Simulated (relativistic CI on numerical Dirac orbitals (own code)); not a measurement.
**Forbidden lines of Rf LXXX**

Calculated at this level of theory: Dirac-Coulomb-Breit CI, separate exchange-only KLI orbitals for each configuration, model QED (radiative potential, 1s self-energy scaled to tabulated hydrogen-like ionisation energies), unscaled Slater integrals (own radial code, finite nucleus).

CI space (outside the closed core [Ne]): 3s2.3p6.3d7, 3s2.3p5.3d8, 3s2.3p4.3d9, 3s.3p6.3d8, 3p6.3d9, 3s.3p5.3d9, 3s2.3p6.3d6.4s, 3s2.3p6.3d6.4p, 3s2.3p4.3d8.4s, 3s2.3p6.3d6.4d, 3s2.3p5.3d7.4s, 3s2.3p6.3d6.4f, 3s2.3p4.3d8.4p, 3s2.3p6.3d5.4s2, 3s2.3p4.3d8.4d, 3s2.3p5.3d7.4p, 3s.3p5.3d8.4s, 3s2.3p6.3d5.4s.4p, 3s2.3p5.3d7.4d, 3s.3p5.3d8.4p, 3s2.3p6.3d5.4s.4d, 3s2.3p6.3d6.5s, 3s2.3p5.3d7.4f, 3s2.3p5.3d6.4s2, 3s.3p6.3d7.4s, 3s2.3p6.3d6.5p, 3s.3p5.3d8.4d, 3s2.3p6.3d6.5d, 3p6.3d8.4s, 3s2.3p6.3d6.5f, 3s.3p6.3d7.4p, 3p6.3d8.4p, 3s.3p6.3d6.4s2, 3s2.3p5.3d7.5s. Levels of other configurations are missing.

```csv
λ vac (nm),Lower,Upper,Type,A (s⁻¹),E lower (10³ cm⁻¹),E upper (10³ cm⁻¹)
0.30633,3s2.3p6.3d7 4F_9/2 [1],3s2.3p6.3d6.4s 4G_11/2 [120],E2,3.32e+10,0.0,32644.4
0.30638,3s2.3p6.3d7 4F_9/2 [1],3s2.3p6.3d6.4s 4H_13/2 [119],E2,7.29e+10,0.0,32639.6
0.30661,3s2.3p6.3d7 4F_9/2 [1],3s2.3p6.3d6.4s 4D_5/2 [118],E2,5.28e+10,0.0,32615.2
0.30665,3s2.3p6.3d7 4F_9/2 [1],3s2.3p6.3d6.4s 4D_7/2 [117],E2,5.59e+10,0.0,32610.1
0.30710,3s2.3p6.3d7 4F_9/2 [1],3s2.3p6.3d6.4s 6D_7/2 [116],E2,4.26e+09,0.0,32563.0
0.30711,3s2.3p6.3d7 4F_9/2 [1],3s2.3p6.3d6.4s 6D_9/2 [115],E2,3.32e+10,0.0,32561.6
0.30779,3s2.3p6.3d7 2P_3/2 [2],3s2.3p6.3d6.4s 4D_1/2 [122],E2,1.44e+10,176.3,32666.3
0.30792,3s2.3p6.3d7 2P_3/2 [2],3s2.3p6.3d6.4s 6D_3/2 [121],E2,3.09e+10,176.3,32651.9
0.30877,3s2.3p6.3d7 2P_3/2 [2],3s2.3p6.3d6.4s 6D_7/2 [116],E2,5.44e+09,176.3,32563.0
0.30879,3s2.3p6.3d7 2D_5/2 [3],3s2.3p6.3d6.4s 4D_1/2 [122],E2,2.36e+10,282.3,32666.3
0.30893,3s2.3p6.3d7 2D_5/2 [3],3s2.3p6.3d6.4s 6D_3/2 [121],E2,7.87e+09,282.3,32651.9
0.30978,3s2.3p6.3d7 2D_5/2 [3],3s2.3p6.3d6.4s 6D_7/2 [116],E2,4.52e+09,282.3,32563.0
0.30980,3s2.3p6.3d7 2D_5/2 [3],3s2.3p6.3d6.4s 6D_9/2 [115],E2,6.02e+09,282.3,32561.6
0.33376,3s2.3p6.3d7 4F_9/2 [1],3s2.3p6.3d6.4s 4P_5/2 [96],E2,8.22e+10,0.0,29961.4
0.33381,3s2.3p6.3d7 2D_5/2 [3],3s2.3p6.3d6.4s 4P_1/2 [101],E2,1.52e+11,282.3,30239.7
0.33444,3s2.3p6.3d7 4F_7/2 [4],3s2.3p6.3d6.4s 6D_3/2 [121],E2,7.51e+10,2750.8,32651.9
0.33452,3s2.3p6.3d7 4F_7/2 [4],3s2.3p6.3d6.4s 4G_11/2 [120],E2,1.12e+10,2750.8,32644.4
0.33464,3s2.3p6.3d7 4F_9/2 [1],3s2.3p6.3d6.4s 2F_7/2 [95],E2,1.25e+11,0.0,29883.0
0.33485,3s2.3p6.3d7 4F_7/2 [4],3s2.3p6.3d6.4s 4D_5/2 [118],E2,8.13e+10,2750.8,32615.2
0.33490,3s2.3p6.3d7 4F_7/2 [4],3s2.3p6.3d6.4s 4D_7/2 [117],E2,8.58e+10,2750.8,32610.1
0.33514,3s2.3p6.3d7 4F_9/2 [1],3s2.3p6.3d6.4s 4F_9/2 [93],E2,7.96e+10,0.0,29838.4
0.33523,3s2.3p6.3d7 4F_9/2 [5],3s2.3p6.3d6.4s 4G_11/2 [120],E2,4.31e+10,2814.0,32644.4
0.33528,3s2.3p6.3d7 4F_9/2 [5],3s2.3p6.3d6.4s 4H_13/2 [119],E2,3.87e+09,2814.0,32639.6
0.33543,3s2.3p6.3d7 4F_7/2 [4],3s2.3p6.3d6.4s 6D_7/2 [116],E2,1.10e+10,2750.8,32563.0
0.33545,3s2.3p6.3d7 4F_7/2 [4],3s2.3p6.3d6.4s 6D_9/2 [115],E2,1.88e+10,2750.8,32561.6
0.33545,3s2.3p6.3d7 2P_3/2 [2],3s2.3p6.3d6.4s 2D_3/2 [97],E2,1.37e+11,176.3,29986.9
0.33561,3s2.3p6.3d7 4F_9/2 [5],3s2.3p6.3d6.4s 4D_7/2 [117],E2,3.75e+10,2814.0,32610.1
0.33574,3s2.3p6.3d7 2P_3/2 [2],3s2.3p6.3d6.4s 4P_5/2 [96],E2,1.64e+10,176.3,29961.4
0.33581,3s2.3p6.3d7 4P_3/2 [6],3s2.3p6.3d6.4s 4D_1/2 [122],E2,1.34e+11,2887.3,32666.3
0.33597,3s2.3p6.3d7 4P_3/2 [6],3s2.3p6.3d6.4s 6D_3/2 [121],E2,1.08e+10,2887.3,32651.9
0.33615,3s2.3p6.3d7 4F_9/2 [5],3s2.3p6.3d6.4s 6D_7/2 [116],E2,8.15e+09,2814.0,32563.0
0.33616,3s2.3p6.3d7 4F_9/2 [5],3s2.3p6.3d6.4s 6D_9/2 [115],E2,2.06e+10,2814.0,32561.6
0.33637,3s2.3p6.3d7 2H_11/2 [7],3s2.3p6.3d6.4s 4H_13/2 [119],E2,3.94e+10,2910.0,32639.6
0.33638,3s2.3p6.3d7 4P_3/2 [6],3s2.3p6.3d6.4s 4D_5/2 [118],E2,2.18e+10,2887.3,32615.2
0.33644,3s2.3p6.3d7 4P_3/2 [6],3s2.3p6.3d6.4s 4D_7/2 [117],E2,4.44e+10,2887.3,32610.1
0.33662,3s2.3p6.3d7 2P_3/2 [2],3s2.3p6.3d6.4s 2F_7/2 [95],E2,3.20e+10,176.3,29883.0
0.33665,3s2.3p6.3d7 2D_5/2 [3],3s2.3p6.3d6.4s 2D_3/2 [97],E2,6.36e+10,282.3,29986.9
0.33673,3s2.3p6.3d7 4P_5/2 [8],3s2.3p6.3d6.4s 4D_5/2 [118],E2,5.20e+10,2917.4,32615.2
0.33678,3s2.3p6.3d7 4P_5/2 [8],3s2.3p6.3d6.4s 4D_7/2 [117],E2,1.64e+10,2917.4,32610.1
0.33679,3s2.3p6.3d7 2P_1/2 [9],3s2.3p6.3d6.4s 4D_5/2 [118],E2,2.52e+10,2923.4,32615.2
0.33694,3s2.3p6.3d7 2D_5/2 [3],3s2.3p6.3d6.4s 4P_5/2 [96],E2,2.04e+10,282.3,29961.4
0.33732,3s2.3p6.3d7 4P_5/2 [8],3s2.3p6.3d6.4s 6D_7/2 [116],E2,2.53e+10,2917.4,32563.0
0.33783,3s2.3p6.3d7 2D_5/2 [3],3s2.3p6.3d6.4s 2F_7/2 [95],E2,7.43e+10,282.3,29883.0
0.33834,3s2.3p6.3d7 2D_5/2 [3],3s2.3p6.3d6.4s 4F_9/2 [93],E2,7.39e+09,282.3,29838.4
0.33856,3s2.3p6.3d7 2F_5/2 [11],3s2.3p6.3d6.4s 4D_7/2 [117],E2,8.55e+09,3073.6,32610.1
```

Terms are leading LS components. Brackets give the number of a level in order of energy, since labels repeat. The list gives strong lines, with weight on those to low levels, among the lowest 400 of 9870 levels, so that lines to higher ones, which can be the strongest, are missing. Levels whose partners in the same complex of configurations lie outside the list can be far off, and so can their lines. Rates are taken at the computed energies, electric ones in the length gauge.

At this charge energies of transitions that change n are usually good to better than 1 %, and those within a shell (Δn = 0) to a few per cent.

LS names give the leading component of a level, which can be under half, so a name can repeat, a term be missing and a line seem to break the LS rules.

Time and hardware: the calculation behind this took 8.4 s of wall time on one thread (processor not recorded).
